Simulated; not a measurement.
Input:

Input:
```yaml
crystal:
  periodic: [false, false, false]
  atoms:
    - {symbol: Si, position_ang: [-0.00516559, 0.00120856, 0.00336678]}
    - {symbol: O, position_ang: [1.38196873, -0.56400275, -0.38810617]}
    - {symbol: F, position_ang: [-0.70509950, -0.24960992, 1.34259802]}
    - {symbol: F, position_ang: [-0.73754981, 0.87443325, -1.01424822]}
    - {symbol: H, position_ang: [2.00041216, -1.12830789, 0.10256634]}
basis:
  gaussian:
    orbitals: def2-TZVPD
hamiltonian:
  xc: {name: B97M-V}
total_charge: 1
output: {forces: true}
```

Question: What final total energy does it print?

Answer: -564.80456 Eh (B97M-V/def2-TZVPD). The basis has 172 functions.
